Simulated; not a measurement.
`C[Si](F)(F)F` + HI → `F[Si](F)(F)I` + CH₄ at 500 K and 1 bar (ligand exchange at the Si–C bond).

Computed with an electronic-structure code on PBE0-D4/def2-TZVP structures; ΔE is electronic, products minus reactants. CBS: MP2 limit from def2 TZ/QZ plus the TZ coupled-cluster correction, frozen cores. This one scheme is used for every species. Elements past krypton have def2 core potentials. For I outer-core shells are correlated without core-valence functions, which leaves a few kJ/mol of doubt a bond.

```csv
species,CCSD(T)/CBS energy (Eh),H − E (kJ/mol),S (J/(mol·K))
`C[Si](F)(F)F`,-628.55041,161.6,369.7
HI,-298.03592,28.6,221.6
`F[Si](F)(F)I`,-886.14639,62.6,374.0
CH₄,-40.46206,135.6,206.8
```

H − E and S are ideal-gas, rigid-rotor, harmonic terms from PBE0-D4/def2-TZVP. 1 Eh = 2625.50 kJ/mol, R = 8.31446 J/(mol·K).

Task: By hand: ΔE, ΔH, ΔS and ΔG.

Result: ΔE = (-886.14639) + (-40.46206) − (-628.55041) − (-298.03592) = -0.02212 Eh = -58.1 kJ/mol. Δ(H − E) = 62.6 + 135.6 − 161.6 − 28.6 = 8.0, so ΔH = -50.1 kJ/mol. ΔS = 374.0 + 206.8 − 369.7 − 221.6 = -10.5 J/(mol·K). ΔG = -50.1 − 500 × (-10.5)/1000 = -44.9 kJ/mol.

Task: By hand: the equilibrium constant, and the temperature at which ΔG would vanish if ΔH and ΔS stayed fixed.

Result: log₁₀ K = −ΔG/(RT ln 10) = 4.7. ΔG = 0 at ΔH/ΔS = 4771 K, far beyond where these terms or the molecules hold.

The number of gas molecules stays the same, so ΔS is small and ΔH decides. A doubt of 5 kJ/mol in ΔE shifts log₁₀ K by 0.5 here. These are equilibria of isolated gas molecules and say nothing of rates. Largest T1 diagnostic: 0.011 (customary marks: 0.02 for closed shells, 0.045 for open ones).

Wall-clock times of runs on species here (2 to 8 atoms): PBE0-D4/def2-TZVP relaxation (4 runs), 0.85 to 27 s each; PBE0-D4/def2-TZVP vibrational analysis (4 runs), 1.7 to 79 s each. They ran on 2 threads (processor not recorded). The program was a development build.
